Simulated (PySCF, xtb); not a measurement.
C2H6O2, SMILES C(CO)O (connectivity only; charge and spin as stated), charge +1, multiplicity 2. One conformer was computed; it need not be the lowest.

Harmonic wavenumbers (cm⁻¹) from GFN2-xTB in xtb at its own minimum, in rising order: 96, 293, 387, 463, 627, 693, 903, 927, 1023, 1091, 1107, 1121, 1177, 1215, 1260, 1282, 1297, 1348, 2657, 2746, 2747, 2809, 3262, 3467.

Task: What does r2SCAN-D4/def2-SVP (PySCF) give at its own minimum? (Estimate from the structure and the level; the computed values follow.)

Result: 156, 256, 399, 433, 483, 504, 879, 935, 1102, 1125, 1151, 1248, 1273, 1291, 1369, 1371, 1482, 1490, 3048, 3058, 3174, 3191, 3706, 3718. Paired by order, the mean absolute difference is 154 cm⁻¹ and the zero-point energies are 48.6 and 52.7 kcal/mol.
